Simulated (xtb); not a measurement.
xtb input (GFN2-xTB):

```bash
xtb mol.xyz --gfn 2 --ohess tight --chrg -1 --uhf 0
```
mol.xyz:
```
7

C      1.48677075     0.05066350    -0.33240603
C      0.14868836    -0.03126554    -0.08384894
F     -0.52958695    -1.04562300    -0.63012274
F     -0.42194290    -0.17205627     1.32234898
F     -0.53904190     1.13716396    -0.45446916
H      1.98406509     0.90587939     0.13966661
H      1.97137925    -0.86253584    -0.09742957
```

Output:

```
           -------------------------------------------------
          |                Calculation Setup                |
           -------------------------------------------------

           -------------------------------------------------
          |                 G F N 2 - x T B                 |
           -------------------------------------------------

        Reference                      10.1021/acs.jctc.8b01176
      * Hamiltonian:
        H0-scaling (s, p, d)           1.850000    2.230000    2.230000
        zeta-weighting                 0.500000
      * Dispersion:
        s8                             2.700000
        a1                             0.520000
        a2                             5.000000
        s9                             5.000000
      * Repulsion:
        kExp                           1.500000    1.000000
        rExp                           1.000000
      * Coulomb:
        alpha                          2.000000
        third order                    shell-resolved
        anisotropic                    true
        a3                             3.000000
        a5                             4.000000
        cn-shift                       1.200000
        cn-exp                         4.000000
        max-rad                        5.000000

          ...................................................
          :                      SETUP                      :
          :.................................................:
          :  # basis functions                  22          :
          :  # atomic orbitals                  22          :
          :  # shells                           12          :
          :  # electrons                        32          :
          :  max. iterations                   250          :
          :  Hamiltonian                  GFN2-xTB          :
          :  restarted?                      false          :
          :  GBSA solvation                  false          :
          :  PC potential                    false          :
          :  electronic temp.          300.0000000     K    :
          :  accuracy                    1.0000000          :
          :  -> integral cutoff          0.2500000E+02      :
          :  -> integral neglect         0.1000000E-07      :
          :  -> SCF convergence          0.1000000E-05 Eh   :
          :  -> wf. convergence          0.1000000E-03 e    :
          :  Broyden damping             0.4000000          :
          :  net charge                         -1          :
          :  unpaired electrons                  0          :
          ...................................................

 iter      E             dE          RMSdq      gap      omega  full diag
   1    -19.6517155 -0.196517E+02  0.542E+00    9.07       0.0  T
   2    -19.7559338 -0.104218E+00  0.289E+00    6.64       1.0  T
   3    -19.7635129 -0.757919E-02  0.167E+00    7.05       1.0  T
   4    -19.7641785 -0.665525E-03  0.272E-01    6.76       1.0  T
   5    -19.7643012 -0.122696E-03  0.948E-02    6.88       1.0  T
   6    -19.7643428 -0.415940E-04  0.267E-02    6.85       1.4  T
[...]
   center of mass at/Å    :       -0.0811120      -0.0153364       0.0212798
  moments of inertia/u·Å² :        0.9149648E+02   0.1089012E+03   0.1111591E+03
rotational constants/cm⁻¹ :        0.1842435E+00   0.1547975E+00   0.1516531E+00

 * 5 selected distances

     #   Z          #   Z                                           value/Å
     1   6 C        2   6 C                                       1.3528496 (max)
     2   6 C        3   9 F                                       1.3523770
     2   6 C        5   9 F                                       1.3523388
     1   6 C        6   1 H                                       1.0756255 (min)
     1   6 C        7   1 H                                       1.0756848

 * 3 distinct bonds (by element types)

   Z      Z             #   av. dist./Å        max./Å        min./Å
   1 H    6 C           2     1.0756552     1.0756848     1.0756255
   6 C    6 C           1     1.3528496     1.3528496     1.3528496
   6 C    9 F           2     1.3523579     1.3523770     1.3523388

           -------------------------------------------------
          |               Frequency Printout                |
           -------------------------------------------------
 projected vibrational frequencies (cm⁻¹)
eigval :       -0.00    -0.00    -0.00     0.00     0.00     0.00
eigval :      249.04   252.81   336.45   393.14   478.80   560.49
eigval :      604.13   681.41   880.28   911.60  1129.87  1377.51
eigval :     1592.76  3102.02  3127.91
 reduced masses (amu)
   1: 14.16   2: 15.35   3: 14.69   4: 18.28   5: 18.15   6: 17.94   7: 16.93   8: 16.61
   9: 16.43  10: 11.50  11: 16.93  12:  3.48  13: 12.37  14:  4.82  15: 14.99  16:  9.14
Molecule has the following symmetry elements: (sigma)
It seems to be the Cs point group
  17:  9.84  18:  3.13  19: 10.76  20:  1.50  21:  2.08
 IR intensities (km·mol⁻¹)
   1:  3.11   2:  9.86   3:  7.10   4:  8.93   5: 11.07   6:  0.75   7:  5.39   8: 15.04
   9:147.90  10:  3.79  11: 13.50  12:  6.78  13:435.02  14:  4.29  15:138.89  16: 81.13
  17:222.18  18:100.65  19:402.75  20: 33.82  21:108.20
 Raman intensities (Ä⁴*amu⁻¹)
   1:  0.00   2:  0.00   3:  0.00   4:  0.00   5:  0.00   6:  0.00   7:  0.00   8:  0.00
   9:  0.00  10:  0.00  11:  0.00  12:  0.00  13:  0.00  14:  0.00  15:  0.00  16:  0.00
  17:  0.00  18:  0.00  19:  0.00  20:  0.00  21:  0.00
 output can be read by thermo (or use thermo option).
 writing <g98.out> molden fake output.
 recommended (thermochemical) frequency scaling factor: 1.0
           -------------------------------------------------
          |             Thermodynamic Functions             |
           -------------------------------------------------

cs  symmetry found (for desy threshold:  0.10E+00) used in thermo

          ...................................................
          :                      SETUP                      :
          :.................................................:
          :  # frequencies                          15      :
          :  # imaginary freq.                       0      :
          :  linear?                             false      :
          :  only rotor calc.                    false      :
          :  symmetry                               cs      :
          :  rotational number                       1      :
          :  scaling factor                  1.0000000      :
          :  rotor cutoff                   50.0000000 cm⁻¹ :
          :  imag. cutoff                  -20.0000000 cm⁻¹ :
          :.................................................:

    mode    ω/cm⁻¹     T·S(HO)/kcal·mol⁻¹    T·S(FR)/kcal·mol⁻¹   T·S(vib)
   ------------------------------------------------------------------------
       1    249.04    -0.51800 ( 99.84%)    -0.58072 (  0.16%)    -0.51811
       2    252.81    -0.51011 ( 99.85%)    -0.57627 (  0.15%)    -0.51021
   ------------------------------------------------------------------------

   temp. (K)  partition function   enthalpy   heat capacity  entropy
                                   cal/mol     cal/K/mol   cal/K/mol   J/K/mol
 298.15  VIB   4.01                 1573.751     12.345      8.042
         ROT  0.804E+05              888.752      2.981     25.426
         INT  0.323E+06             2462.503     15.326     33.468
         TR   0.732E+27             1481.254      4.968     39.146
         TOT                        3943.7568    20.2944    72.6141   303.8175

       T/K    H(0)-H(T)+PV         H(T)/Eh          T*S/Eh         G(T)/Eh
   ------------------------------------------------------------------------
    298.15    0.628478E-02    0.420024E-01    0.345013E-01    0.750105E-02
   ------------------------------------------------------------------------

         :::::::::::::::::::::::::::::::::::::::::::::::::::::
         ::                  THERMODYNAMIC                  ::
         :::::::::::::::::::::::::::::::::::::::::::::::::::::
         :: total free energy         -19.671532208348 Eh   ::
         ::.................................................::
         :: total energy              -19.679033259957 Eh   ::
         :: zero point energy           0.035717591209 Eh   ::
         :: G(RRHO) w/o ZPVE           -0.028216539599 Eh   ::
         :: G(RRHO) contrib.            0.007501051610 Eh   ::
         :::::::::::::::::::::::::::::::::::::::::::::::::::::

optimized geometry written to: xtbopt.xyz

           -------------------------------------------------
          | TOTAL ENERGY              -19.679033259957 Eh   |
          | TOTAL ENTHALPY            -19.637030892234 Eh   |
          | TOTAL FREE ENERGY         -19.671532208348 Eh   |
          | GRADIENT NORM               0.000052755256 Eh/α |
          | HOMO-LUMO GAP               4.608457511631 eV   |
           -------------------------------------------------
Note: The following floating-point exceptions are signalling: IEEE_DENORMAL
normal termination of xtb

------------------------------------------------------------------------
------------------------------------------------------------------------
 total:
 SCF:
 ANC optimizer:
 analytical hessian:
```
